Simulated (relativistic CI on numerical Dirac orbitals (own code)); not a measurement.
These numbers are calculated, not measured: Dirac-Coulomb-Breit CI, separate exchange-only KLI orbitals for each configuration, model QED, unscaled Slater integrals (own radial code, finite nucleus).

Configuration list (outside the closed core [Ne]): 3s2.3p5, 3s2.3p4.3d, 3s.3p6, 3s.3p5.3d, 3s.3p4.3d2, 3p6.3d, 3s2.3p4.4s, 3s2.3p3.3d.4p, 3s2.3p4.4p, 3s.3p4.3d.4s, 3p6.4s, 3s2.3p4.4d, 3s2.3p4.4f, 3p6.4p, 3s.3p5.4s, 3s.3p5.4p, 3p5.3d.4p, 3s.3p5.4d, 3s2.3p4.5s, 3s.3p5.4f, 3s2.3p3.4s.4p, 3s2.3p4.5p, 3s2.3p4.5d, 3s2.3p4.5f, 3s2.3p4.5g, 3s.3p4.4s2, 3s2.3p4.6s, 3s.3p5.5s, 3s2.3p3.3d2, 3s2.3p2.3d3, 3s.3p3.3d3, 3s2.3p2.3d2.4s, 3s2.3p2.3d2.4p, 3s2.3p2.3d2.4d, 3p5.3d2, 3p4.3d3, 3p4.3d2.4s, 3p4.3d2.4p, 3p4.3d2.4d, 3s2.3p3.3d.4s, 3s.3p3.3d2.4s, 3s2.3p2.3d.4s2, 3s2.3p2.3d.4s.4p, 3s2.3p2.3d.4s.4d, 3p5.3d.4s, 3p4.3d.4s2, 3p4.3d.4s.4p, 3p4.3d.4s.4d, 3s2.3p3.4s2, 3s.3p3.3d.4s2, 3s2.3p2.4s2.4p, 3s2.3p2.4s2.4d, 3s2.3p3.4p2, 3s2.3p2.3d.4p2, 3s.3p3.3d.4p2, 3s2.3p2.4s.4p2, 3s2.3p2.4p3, 3s2.3p2.4p2.4d. Double excitations out of closed p, d and f shells are left out; levels of such configurations are missing from the list, as are those of other unlisted configurations, and high levels can miss mixing partners. These lack a partner that the ground configuration has and come out too high: 3s2.3p4.4f, 3s.3p5.4p, 3s.3p5.4d, 3s2.3p4.5s, 3s.3p5.4f.

At this charge energies of transitions that change n are usually good to better than 1 %, and those within a shell (Δn = 0) to a few per cent.

Outline of the computed level scheme of Bh XCI. Lowest level of each configuration: 3s2.3p5 2P°_3/2 at 0.00 eV; 3s2.3p4.3d 2D_3/2 at 382.95 eV; 3s2.3p3.3d2 4F°_3/2 at 790.10 eV; 3s2.3p2.3d3 4F_3/2 at 1224.78 eV.

Some strong electric-dipole decays among the lowest 45 levels: 3s2.3p3.3d2 2F°_7/2 → 3s2.3p4.3d 2D_5/2 (5.5e+12 s⁻¹); 3s2.3p4.3d 2D_5/2 → 3s2.3p5 2P°_3/2 (5.4e+12 s⁻¹); 3s2.3p3.3d2 2G°_9/2 → 3s2.3p4.3d 2F_7/2 (4.7e+12 s⁻¹); 3s2.3p3.3d2 2G°_7/2 → 3s2.3p4.3d 4D_5/2 (4.1e+12 s⁻¹); 3s2.3p4.3d 2P_3/2 → 3s2.3p5 2P°_3/2 (3.8e+12 s⁻¹); 3s2.3p3.3d2 2P°_1/2 → 3s2.3p4.3d 2D_3/2 (3.1e+12 s⁻¹); 3s2.3p3.3d2 4F°_9/2 → 3s2.3p4.3d 4F_9/2 (2.9e+12 s⁻¹); 3s2.3p3.3d2 2F°_5/2 → 3s2.3p4.3d 2D_3/2 (2.8e+12 s⁻¹).

LS names give the leading component of a level, which can be under half, so a name can repeat, a term be missing and a line seem to break the LS rules.

Time and hardware: the run behind this took 14 s of wall time on one thread of Arm Neoverse V2. The host was shared with other jobs.
